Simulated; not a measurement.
Compare A (`CC1BC[SiH2]1`) with its isomer B (`BC(=C)C[SiH3]`).

Isolated molecules relaxed with PBE0-D4/def2-TZVP; ΔE leaves out vibrations. CBS: MP2 limit from def2 TZ/QZ plus the TZ coupled-cluster correction, frozen cores. DFT in def2-TZVPP. B3LYP here is the variant with VWN-RPA as its local correlation; programs differ in this. Each species was taken in one conformer, which may not be the lowest.

(1) Which is lower in electronic energy at CCSD(T)/CBS, and by how much? (Estimate.)

(2) Give E(B) − E(A) in kJ/mol with B3LYP, HF/def2-TZVPP, ωB97M-V, r2SCAN-D4, PBE-D4, PBE0-D4, B3LYP-D4. (An estimate is asked.)

(3) Does the order hold for the free energy at 298.15 K (harmonic terms from PBE0-D4)? (Estimate.)

Largest T1 diagnostic: 0.012.

## Answers

(1) The program gave: A, by 79.0 kJ/mol.

(2) The program gave: B3LYP 64.6, HF/def2-TZVPP 35.4, ωB97M-V 87.0, r2SCAN-D4 94.1, PBE-D4 96.5, PBE0-D4 100.3, B3LYP-D4 64.4. None reverses the order clearly.

(3) Computed: Yes: G(B) − G(A) = +61.8 kJ/mol, for one conformer each.

At CCSD(T), def2-SVP lies −10.7 kJ/mol from the extrapolated value and def2-TZVPP −4.0 kJ/mol. From BLYP to BHLYP (50 % exact exchange), in def2-TZVPP and without D4, E(B) − E(A) moves by +8.1 kJ/mol.

Wall times of runs on species here (14 atoms): PBE-D4/def2-TZVPP single point (2 runs), 2.2 to 3.2 s each; PBE0-D4/def2-TZVP vibrational analysis (2 runs), 3.2 to 3.7 min each. They ran on 4 threads of Arm Neoverse V2 or Intel Xeon 6975P-C. The hosts were shared, so the times are rough. The program was a development build.
